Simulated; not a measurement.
HClSSi, SMILES `S[Si]Cl` (charge 0, multiplicity 3).

Cartesian coordinates (Å):
SMILES: Cl[Si]S
```xyz
4

S     -1.2414     0.4060     0.4587
Si     0.6682     0.6329    -0.4034
Cl     2.2785    -0.4541     0.2764
H     -1.7053    -0.5849    -0.3318
```
Charge 0, spin multiplicity 3.

Task: Give the CASSCF energy and the corrected energy for frozen-core fic-MRCISD+Q@CASSCF(2e,2o)/cc-pVTZ // PBE0-D3(BJ)/def2-TZVP.

Result: 
- CASSCF energy: -1146.5974 Ha (equal to ROHF: the triplet in this active space is a single configuration, with both orbitals singly occupied)
- corrected energy: -1147.0815 Ha
- weight of the reference: 0.862
